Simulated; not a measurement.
The numbers below are computed, except where a source is named.
Initial-state core-level shifts of neutral thorium when its valence configuration changes from [Rn] 6d2 7s2. Level of theory: Dirac Kohn-Sham, PBE, spin-unpolarised, spherical densities, point nucleus; open shells fill j = l - 1/2 first (a radial shooting solver on a logarithmic mesh with Libxc functionals). Shifts are changes of the shell-averaged eigenvalues in eV (positive: less bound).

6d2 7p2: 3d -1.915; 4p -1.918; 5p -1.908; 5d -1.899
5f1 6d1 7s2: 3d +4.376; 4p +4.335; 5p +4.170; 5d +3.900
6d2 7s1.5 7p0.5: 3d -0.502; 4p -0.503; 5p -0.501; 5d -0.498
6d2 7s1 7p1: 3d -0.987; 4p -0.989; 5p -0.984; 5d -0.979
5f1 6d2 7s1: 3d +5.260; 4p +5.211; 5p +5.051; 5d +4.799
6d1 7s2 7p1: 3d -2.378; 4p -2.362; 5p -2.340; 5d -2.340
6d2.5 7s1 7p0.5: 3d +0.128; 4p +0.120; 5p +0.117; 5d +0.123
6d3 7s1: 3d +1.200; 4p +1.187; 5p +1.180; 5d +1.188
6d1.5 7s2 7p0.5: 3d -1.175; 4p -1.168; 5p -1.158; 5d -1.159

Timing: 10 timed runs behind this needed 0.27 to 0.32 s of wall time each (median 0.29 s), on one thread (processor not recorded).
